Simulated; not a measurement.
AuMe3(PF3) (C₃H₉AuF₃P). Charge 0, multiplicity 1. Geometry PBE-D4/def2-SVP, basis def2-TZVP.

```xyz
17

Au   -0.003   -0.103   -0.036
C     0.189    0.316    2.075
H    -0.811    0.555    2.493
H     0.874    1.159    2.300
H     0.577   -0.587    2.584
C    -0.164   -2.116    0.431
H    -0.526   -2.692   -0.440
H    -0.852   -2.224    1.290
H     0.848   -2.459    0.723
C    -0.214   -0.630   -2.101
H    -1.225   -1.058   -2.256
H     0.538   -1.404   -2.351
H    -0.083    0.229   -2.788
P     0.175    2.185   -0.420
F     0.185    2.811   -1.896
F     1.467    2.927    0.165
F    -0.974    3.092    0.225
```

| run | HOMO (eV) | LUMO (eV) |
| --- | --- | --- |
| A | -5.99 | -2.10 |
| B | -6.84 | -1.48 |
| C | -5.82 | -2.28 |
| D | -9.08 | 1.52 |
| E | -8.88 | 0.30 |

In the def2 sets Au takes a core potential; there is no spin–orbit coupling.

**Question.** The runs used HF, PBE, PBE0, r2SCAN, ωB97M-V. Estimate which is which.

**Answer.** A r2SCAN (0 % exact exchange); B PBE0 (25 % exact exchange); C PBE (0 % exact exchange); D HF (100 % exact exchange); E ωB97M-V (range-separated). Exact exchange lowers occupied and raises empty levels; among semilocal functionals meta-GGAs tend to open the gap a little, and such runs are hard to tell apart. The gap grows from 3.55 eV (PBE) to 10.61 eV (HF).

Time and hardware: 5 timed runs behind this (inputs of 17 atoms) needed 8.5 to 42 s of wall time each (median 18 s), on 4 threads of Arm Neoverse N1. For example: PBE-D4/def2-TZVP single point, 8.5 s; wB97M-V/def2-TZVP single point, 42 s. The times give a sense of scale, and aren't a controlled comparison. The hosts were shared, so the times are rough. The program was a development build.
